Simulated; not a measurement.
All-electron atom: At XII in [Xe] 4f14 5d6 (the NIST ground configuration).

All-electron calculation, scalar-relativistic Kohn-Sham, PBE, spin-unpolarised, spherical densities, finite nucleus; Fermi nuclear charge, rms radius 5.5391 fm. Program: a radial shooting solver on a logarithmic mesh with Libxc functionals.

Energy parts (hartree):
| part | energy |
|---|---|
| total | -22824.7164 |
| kinetic | 26061.8485 |
| electron-nucleus | -56678.7299 |
| Hartree | 8196.5511 |
| exchange-correlation | -404.3861 |

Orbitals (lengths in bohr, moments of r in powers of bohr):
1s: occ. 2; eigenvalue (hartree) -3529.563; <r^2> 0.0003253
2s: occ. 2; eigenvalue (hartree) -645.5497; <r^2> 0.004911
2p: occ. 6; eigenvalue (hartree) -550.3075; <r^2> 0.004236
3s: occ. 2; eigenvalue (hartree) -162.6238; <r^2> 0.03150
3p: occ. 6; eigenvalue (hartree) -135.5854; <r^2> 0.03292
3d: occ. 10; eigenvalue (hartree) -109.2164; <r^2> 0.02730
4s: occ. 2; eigenvalue (hartree) -43.41439; <r^2> 0.1487
4p: occ. 6; eigenvalue (hartree) -34.54647; <r^2> 0.1709
4d: occ. 10; eigenvalue (hartree) -24.65583; <r^2> 0.1894
4f: occ. 14; eigenvalue (hartree) -13.83276; <r^2> 0.2037
5s: occ. 2; eigenvalue (hartree) -13.30068; <r^2> 0.6679
5p: occ. 6; eigenvalue (hartree) -10.63741; <r^2> 0.8325
5d: occ. 6; eigenvalue (hartree) -7.56100; <r^2> 1.141

The highest occupied level is 5d at -205.75 eV. For comparison, the ionisation energy in NIST's Atomic Spectra Database is 212 eV (theoretical). In exact Kohn-Sham theory the highest level is minus the ionisation energy, but local and semilocal functionals leave it too shallow, through self-interaction and a potential that decays too fast; potentials with the right tail come closer.

Beside tabulated values, note that spin-unpolarised runs miss the spin-polarisation part of the exchange energy of open shells, and scalar-relativistic runs lack spin-orbit coupling.

The calculation behind this needed 0.13 s (wall time) on one thread (processor not recorded).
